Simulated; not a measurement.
Results of a calculation; reference values are marked as such.
Problem. All-electron atom: Mt I in [Rn] 5f14 6d7 7s2 (a chosen configuration; the ground configuration is not known). Level of theory: scalar-relativistic Kohn-Sham, LDA (Slater exchange, Perdew-Wang correlation), spin-polarised, spherical densities, finite nucleus; open shells are filled with parallel spins first (spin-orbit coupling, left out, can overturn this in heavy ions); Fermi nuclear charge, rms radius 6.02 fm (estimated from 0.836 A^(1/3) + 0.57 fm) (a radial shooting solver on a logarithmic mesh with Libxc functionals). Some entries of the table are withheld. Estimate them.

| orbital | occ. | eigenvalue (Ry) | <1/r> (bohr^-1) | <r> (bohr) |
|---|---|---|---|---|
| 1s up | 1 | -13107.91 | 174.3 | 0.01034 |
| 1s down | 1 | -13107.91 | 174.3 | 0.01034 |
| 2s up | 1 | -2632.557 | 41.18 | 0.04338 |
| 2s down | 1 | -2632.551 | 41.18 | 0.04338 |
| 2p up | 3 | -2017.472 | 30.21 | 0.04307 |
| 2p down | 3 | -2017.466 | 30.21 | 0.04307 |
| 3s up | 1 | -699.7310 | 14.78 | 0.1129 |
| 3s down | 1 | -699.7280 | 14.78 | 0.1129 |
| 3p up | 3 | -534.9246 | 11.80 | 0.1217 |
| 3p down | 3 | -534.9217 | 11.80 | 0.1217 |
| 3d up | 5 | -428.6670 | 10.68 | 0.1120 |
| 3d down | 5 | -428.6626 | 10.68 | 0.1120 |
| 4s up | 1 | -196.2624 | 6.476 | 0.2411 |
| 4s down | 1 | -196.2572 | 6.476 | 0.2411 |
| 4p up | 3 | -142.8578 | 5.343 | 0.2685 |
| 4p down | 3 | -142.8527 | 5.343 | 0.2685 |
| 4d up | 5 | -102.4200 | 4.791 | 0.2772 |
| 4d down | 5 | -102.4142 | 4.791 | 0.2772 |
| 4f up | 7 | -63.97627 | 4.439 | 0.2640 |
| 4f down | 7 | -63.97079 | 4.439 | 0.2640 |
| 5s up | 1 | -49.18072 | 3.060 | 0.4783 |
| 5s down | 1 | -49.16950 | 3.060 | 0.4783 |
| 5p up | 3 | -31.50333 | 2.525 | 0.5507 |
| 5p down | 3 | -31.49261 | 2.525 | 0.5507 |
| 5d up | 5 | -16.98411 | 2.146 | 0.6252 |
| 5d down | 5 | -16.97203 | 2.147 | 0.6250 |
| 6s up | 1 | -8.28016 | 1.357 | 0.9999 |
| 6s down | 1 | -8.22992 | 1.361 | 0.9972 |
| 6p up | 3 | -3.77775 | (1) | 1.261 |
| 6p down | 3 | -3.69150 | (2) | 1.256 |
| 5f up | 7 | -3.68900 | (3) | (4) |
| 5f down | 7 | -3.66403 | (5) | (6) |
| 7s up | 1 | -0.64534 | 0.4770 | 2.656 |
| 7s down | 1 | -0.56902 | 0.4634 | 2.733 |
| 6d up | 5 | -0.49376 | 0.6603 | 1.967 |
| 6d down | 2 | -0.39250 | 0.6508 | 2.014 |

Solution. 
(1) 6p up <1/r> (bohr^-1): 1.039
(2) 6p down <1/r> (bohr^-1): 1.044
(3) 5f up <1/r> (bohr^-1): 1.678
(4) 5f up <r> (bohr): 0.7769
(5) 5f down <1/r> (bohr^-1): 1.682
(6) 5f down <r> (bohr): 0.7744

Run time: the run behind this took 2.3 s of wall time on one thread (processor not recorded).
